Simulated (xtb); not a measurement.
BBr2, charge +1, triplet, at a GFN2-xTB geometry of the parent state (a state made from the parent by changing its charge; the spin is typed, not shown lowest); xtb with GFN0-xTB.

Input for xtb:
```
$ xtb mol.xyz --gfn 0 --chrg 1 --uhf 2 --json

# file mol.xyz
3

Br    -1.63757191    -0.08958501     0.00510133
B     -0.01549352     0.82472876    -0.03127262
Br     1.63978527    -0.02823338    -0.00063381
```

**Question.** Predict the main parts of the log of this xtb run.

**Answer.** 
```
   ID    Z sym.   atoms
    1   35 Br     1, 3
    2    5 B      2

           -------------------------------------------------
          |                Calculation Setup                |
           -------------------------------------------------

           -------------------------------------------------
          |                 G F N 0 - x T B                 |
           -------------------------------------------------

          ...................................................
          :                      SETUP                      :
          :.................................................:
          :  # basis functions                  24          :
          :  # atomic orbitals                  22          :
          :  # shells                            8          :
          :  # electrons                        16          :
          :  electronic temp.          300.0000000     K    :
          :  accuracy                    1.0000000          :
          :  -> integral cutoff          0.2500000E+02      :
          :  -> integral neglect         0.1000000E-07      :
          ...................................................

         :::::::::::::::::::::::::::::::::::::::::::::::::::::
         ::                     SUMMARY                     ::
         :::::::::::::::::::::::::::::::::::::::::::::::::::::
         :: total energy              -6.780115568131 Eh    ::
         :: gradient norm              0.024355795308 Eh/a0 ::
         :: HOMO-LUMO gap              1.712797191742 eV    ::
         ::.................................................::
         :: H0 energy                 -8.334514736520 Eh    ::
         :: repulsion energy           0.028684042577 Eh    ::
         :: electrostat energy         1.526321952379 Eh    ::
         :: -> Gsolv                   0.000000000000 Eh    ::
         ::    -> Gsasa                0.000000000000 Eh    ::
         ::    -> Gshift               0.000000000000 Eh    ::
         :: dispersion energy         -0.000606826568 Eh    ::
         :: short-range corr.          0.000000000000 Eh    ::
         :: add. restraining           0.000000000000 Eh    ::
         :: total charge               1.000000000000 e     ::
         :::::::::::::::::::::::::::::::::::::::::::::::::::::

           -------------------------------------------------
          |                Property Printout                |
           -------------------------------------------------

    * Orbital Energies and Occupations

         #    Occupation            Energy/Eh            Energy/eV
      -------------------------------------------------------------
         1        2.0000           -0.7333695             -19.9560
         2        2.0000           -0.7320598             -19.9204
         3        2.0000           -0.5314049             -14.4603
         4        2.0000           -0.4656373             -12.6706
         5        2.0000           -0.4507583             -12.2658
         6        2.0000           -0.4506091             -12.2617
         7        1.9779           -0.4287394             -11.6666
         8        1.0221           -0.4215419             -11.4707
         9        1.0000           -0.3277739              -8.9192 (HOMO)
        10                         -0.2648298              -7.2064 (LUMO)
        11                         -0.1722587              -4.6874
        12                         -0.1402989              -3.8177
        13                         -0.0368620              -1.0031
        14                         -0.0365609              -0.9949
        15                         -0.0330364              -0.8990
        16                         -0.0320278              -0.8715
        17                         -0.0248039              -0.6749
        18                         -0.0076493              -0.2081
        19                          0.0329687               0.8971
        20                          0.0874184               2.3788
       ...                                ...                  ...
        22                          0.6260238              17.0350
      -------------------------------------------------------------
                  HL-Gap            0.0629441 Eh            1.7128 eV
             Fermi-level            0.0000000 Eh            0.0000 eV

     #   Z          covCN         q      C6AA      α(0)
     1  35 Br       1.049     0.208   175.165    21.354
     2   5 B        1.699     0.583    36.715    12.016
     3  35 Br       1.049     0.208   175.165    21.354

 Mol. C6AA /au·bohr⁶  :       1055.080527
 Mol. C8AA /au·bohr⁸  :      61711.909864
 Mol. α(0) /au        :         54.723530

Wiberg/Mayer (AO) data.
largest (>0.10) Wiberg bond orders for each atom

 ---------------------------------------------------------------------------
     #   Z sym  total        # sym  WBO       # sym  WBO       # sym  WBO
 ---------------------------------------------------------------------------
     1  35 Br   1.793 --     2 B    1.303     3 Br   0.489
     2   5 B    2.607 --     3 Br   1.303     1 Br   1.303
     3  35 Br   1.793 --     2 B    1.303     1 Br   0.489
 ---------------------------------------------------------------------------

Topologies differ in total number of bonds
Writing topology from bond orders to xtbtopo.mol

 dipole moment from electron density (au)
     X       Y       Z
  -0.0046   0.2467  -0.0094  total (Debye):    0.628

           -------------------------------------------------
          | TOTAL ENERGY               -6.780115568131 Eh   |
          | GRADIENT NORM               0.024355795308 Eh/α |
          | HOMO-LUMO GAP               1.712797191742 eV   |
           -------------------------------------------------

normal termination of xtb
```
